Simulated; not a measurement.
V(NH)(OH)3 (VNO₃H₄). Charge 0, multiplicity 1. Geometry relaxed at PBE0-D4/def2-SVP.

```tsv
atom	x (Å)	y (Å)	z (Å)
V1	-0.0335	-0.1675	0.2322
N2	0.1519	0.7605	-1.0545
H3	0.2699	1.3522	-1.8747
O4	-1.5918	0.1833	0.9661
H5	-2.1998	0.8390	0.6106
O6	1.2608	0.1755	1.3712
H7	1.9473	0.8275	1.1994
O8	0.0329	-1.8515	-0.2675
H9	0.1623	-2.1190	-1.1828
```

The restricted singlet is unstable towards broken spin symmetry in Hartree–Fock (as tested in another run); at PBE0-D4/def2-SVP this wasn't settled.

**Question.** Estimate the harmonic wavenumbers at RKS PBE0-D4/def2-SVP (unscaled). Is this a minimum?

**Answer.** 241, 241, 261, 261, 277, 295, 364, 364, 482, 483, 669, 669, 670, 741, 837, 837, 1131, 3644, 3928, 3928, 3934 cm⁻¹. Yes, no mode is imaginary beyond noise. Zero-point energy 145.1 kJ/mol. Hardware: 4 threads of Arm Neoverse V2 on a shared host. Wall time 60 s.
